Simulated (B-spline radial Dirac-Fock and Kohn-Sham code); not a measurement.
**Lr: input and output of one calculation**

ΔSCF core binding energies without Breit or QED terms, calculated with a radial atomic solver. Keys: rel is the Hamiltonian (dirac, or spin-free x2c and nr, where L3 and M5 stand for the whole 2p and 3d shells), method is hf or an exchange,correlation pair (spin-unpolarised, also for the hole states), nuc the nuclear model, radius_factor scales its radius, rmax is the box in bohr, h the logarithmic mesh step, order the B-spline order, points the quadrature points per cell, c_factor scales the speed of light, and damp, ndamp, maxit and tol steer the iteration. The run stops when the commutator error falls below 10·tol·max(1, Z/10), or the numerical noise floor, and the energy has settled to about 1e-8 Ha; the virial ratio is −V/T.

Input (task.json):

```json
{"items": [{"Z": 103, "q": 0, "cfg": [[1, 0, 2], [2, 0, 2], [2, 1, 6], [3, 0, 2], [3, 1, 6], [3, 2, 10], [4, 0, 2], [4, 1, 6], [4, 2, 10], [4, 3, 14], [5, 0, 2], [5, 1, 6], [5, 2, 10], [5, 3, 14], [6, 0, 2], [6, 1, 6], [7, 0, 2], [7, 1, 1]], "A": 266, "rrms": 5.9465, "do": "settings", "holes": ["K", "L3", "M5"],
  "settings": [{"rel": "dirac", "method": "hf", "nuc": "fermi", "radius_factor": 1.0, "rmax": 45.0, "h": 0.3, "order": 8, "points": 10, "c_factor": 0.8, "maxit": 60, "damp": 0.5, "ndamp": 3, "tol": 1e-08}]}]}
```

Command: `python xray2_run.py task.json out`

Ground-state iterations:

```
iter   energy (Ha)        error
   1   -42409.34102823  1.46e+01
   2   -42335.09888090  1.33e+00
   3   -42427.67138171  7.74e-01
   4   -42438.70713218  2.05e-01
   5   -42411.01214420  6.46e-01
   6   -42437.89046643  2.50e-01
   7   -42439.02254530  1.22e-01
   8   -42439.48541503  4.80e-02
   9   -42439.57970004  1.25e-02
  10   -42439.57878697  5.25e-03
  11   -42439.57975659  3.39e-03
  12   -42439.58018617  5.66e-04
  13   -42439.58019820  9.23e-05
  14   -42439.58019848  1.83e-05
  15   -42439.58019849  4.23e-06
  16   -42439.58019849  1.46e-07
```

The ground state converged in 16 iterations, with total energy -42439.58020 Ha, virial ratio 1.53315 and highest orbital energy -2.93 eV. ΔSCF binding energies: K (1s) 184258.5 eV, L3 (2p3/2) 22465.8 eV, M5 (3d5/2) 4759.3 eV.
